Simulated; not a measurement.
Results of a calculation; reference values are marked as such.
Eu3+, configuration [Xe] 4f5 6s1 (not the ground configuration). Code: a radial shooting solver on a logarithmic mesh with Libxc functionals. Model: Dirac Kohn-Sham, PW91, spin-unpolarised, spherical densities, point nucleus; open shells fill j = l - 1/2 first.

Normalised radial functions P(r) = r R(r) (large component), r in bohr:

r,4d3/2,4d5/2
0.001676,0.0001,0.0000
0.002253,0.0001,0.0001
0.003053,0.0003,0.0001
0.004105,0.0005,0.0003
0.005519,0.0011,0.0008
0.007421,0.0024,0.0018
0.01006,0.0053,0.0041
0.01352,0.0112,0.0092
0.01818,0.0236,0.0201
0.02444,0.0484,0.0427
0.03286,0.0960,0.0869
0.04453,0.1837,0.1701
0.05987,0.3217,0.3035
0.0805,0.5107,0.4899
0.1082,0.7066,0.6887
0.1467,0.7948,0.7895
0.1972,0.6039,0.6199
0.2651,0.0480,0.0849
0.3565,-0.7191,-0.6762
0.4831,-1.3037,-1.2780
0.6495,-1.3308,-1.3326
0.8733,-0.9096,-0.9286
1.174,-0.4213,-0.4394
1.591,-0.1210,-0.1296
2.139,-0.0207,-0.0229
2.876,-0.0018,-0.0020
3.867,-0.0001,-0.0001
5.241,0.0000,0.0000
7.046,0.0000,0.0000
9.473,0.0000,0.0000

4d3/2: eigenvalue -180.62 eV, 1 radial node at r = 0.270 bohr, <r> = 0.642 bohr, 90 % of the charge inside 0.963 bohr. 4d5/2: eigenvalue -175.28 eV, 1 radial node at r = 0.275 bohr, <r> = 0.652 bohr, 90 % of the charge inside 0.978 bohr.

Cost: the run behind this needed 0.17 s (wall time) on one thread (processor not recorded).
